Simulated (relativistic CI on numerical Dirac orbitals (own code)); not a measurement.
**Ts LXIX: q coefficients and field-shift factors**

Calculated at this level of theory: Dirac-Coulomb-Breit CI, orbitals from a KLI potential per configuration, derivatives by finite differences, unscaled Slater integrals, QED left out (own radial code, finite nucleus).

Configurations in the expansion (outside the closed core [Ar] 3d10 4p6): 4s2 4d10 4f3, 4s2 4d10 4f2 5s, 4s2 4d10 4f 5s2, 4s2 4d10 4f2 5p, 4s 4d10 4f4, 4s2 4d10 4f 5s 5p, 4s2 4d9 4f2 5s2, 4s2 4d10 4f2 5d. Levels of other configurations are missing.

With x = (α/α₀)² − 1 an excitation energy changes as ω = ω₀ + qx; K = 2q/ω₀ is the relative enhancement. Terms are leading LS components, so labels can repeat. The field-shift factor is F = δν/δ⟨r²⟩ for the transition from the lowest level.

Lowest level 4s2 4d10 4f3 4I°_9/2.

```csv
Level,ω₀ (cm⁻¹),q (cm⁻¹),K,F (GHz/fm²)
4s2 4d10 4f3 2D°_3/2,96051,6118,0.127,11.1
4s2 4d10 4f3 2F°_5/2,157519,10270,0.13,19.9
4s2 4d10 4f3 4I°_11/2,432364,419900,1.94,230
4s2 4d10 4f3 2G°_9/2,478291,417600,1.75,234
4s2 4d10 4f3 2K°_13/2,512730,417900,1.63,239
4s2 4d10 4f3 4F°_5/2,518433,425000,1.64,240
4s2 4d10 4f3 2G°_7/2,520819,421600,1.62,240
4s2 4d10 4f3 4F°_3/2,521793,426700,1.64,241
4s2 4d10 4f3 2L°_15/2,553111,412700,1.49,242
4s2 4d10 4f3 4G°_7/2,568596,430400,1.51,248
4s2 4d10 4f3 4D°_5/2,591538,424400,1.44,247
4s2 4d10 4f3 4D°_1/2,592085,424000,1.43,248
4s2 4d10 4f3 2I°_11/2,592120,417300,1.41,246
4s2 4d10 4f3 4D°_3/2,592646,423000,1.43,247
4s2 4d10 4f3 2H°_9/2,635728,429800,1.35,256
4s2 4d10 4f3 2F°_7/2,785074,448000,1.14,278
4s2 4d10 4f3 4I°_13/2,897659,834000,1.86,462
4s2 4d10 4f3 2H°_9/2,949845,840100,1.77,469
4s2 4d10 4f3 4I°_15/2,960105,835800,1.74,470
4s2 4d10 4f3 2H°_11/2,962400,837200,1.74,470
4s2 4d10 4f3 4F°_7/2,968039,842900,1.74,472
4s2 4d10 4f3 4S°_3/2,981431,845400,1.72,473
4s2 4d10 4f3 2D°_5/2,1009586,844900,1.67,476
```

At this charge energies of transitions that change n are usually good to better than 1 %, and those within a shell (Δn = 0) to a few per cent.
